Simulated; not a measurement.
`[NH]=[Nb]([NH2])([F])[Cl]` + CH₄ → `[CH3][Nb](=[NH])([F])[Cl]` + NH₃  (formal exchange of groups at the Nb–N bond)

Calculated with an electronic-structure code (gas phase, PBE0-D4/def2-TZVP geometries, no zero-point term in ΔE). CCSD(T)/CBS adds triple-zeta CCSD(T) − MP2 to the extrapolated MP2 energy (def2 sets, frozen cores). This one scheme is used for every species. DFT in def2-TZVPP. def2 core potentials past Kr. For Nb outer-core shells are correlated without core-valence functions, which leaves a few kJ/mol of doubt a bond. Each species was taken in one conformer, which may not be the lowest.

```
       level  ΔE (eV)
        PBE0     1.14
HF/CBS(def2)     1.18
```

Q: What does CCSD(T)/CBS give? (Best estimate.)

A: The calculation gave: +1.13 eV. The listed levels differ from it by 0.01, 0.05 eV.

Largest T1 diagnostic among the species: 0.020, so the coupled-cluster value is less sure than usual.

Leaving LDA and LC-ωPBE aside and taking each functional with its dispersion term where it has one, the values, not all of them listed here, spread over 0.08 eV, from HSE06-D4 to CAM-B3LYP-D4. LDA lies +0.03 eV from PBE without D4. At CCSD(T), def2-SVP lies +0.18 eV from the extrapolated value and def2-TZVPP +0.01 eV.

CCSD(T)/CBS has its own doubt, a few kJ/mol and more with outer-core shells, so smaller differences from it don't rank the levels.

Wall-clock times of runs on species here (4 to 9 atoms): LC-wPBE/def2-TZVPP single point, 0.75 s on 2 threads; CCSD(T)/def2-TZVPP single point (4 runs), 0.55 s to 8.3 min each on 2 to 4 threads. They ran on AMD EPYC 7R13 or Arm Neoverse V1 (where recorded). Some hosts were shared with other jobs. The program was a development build.
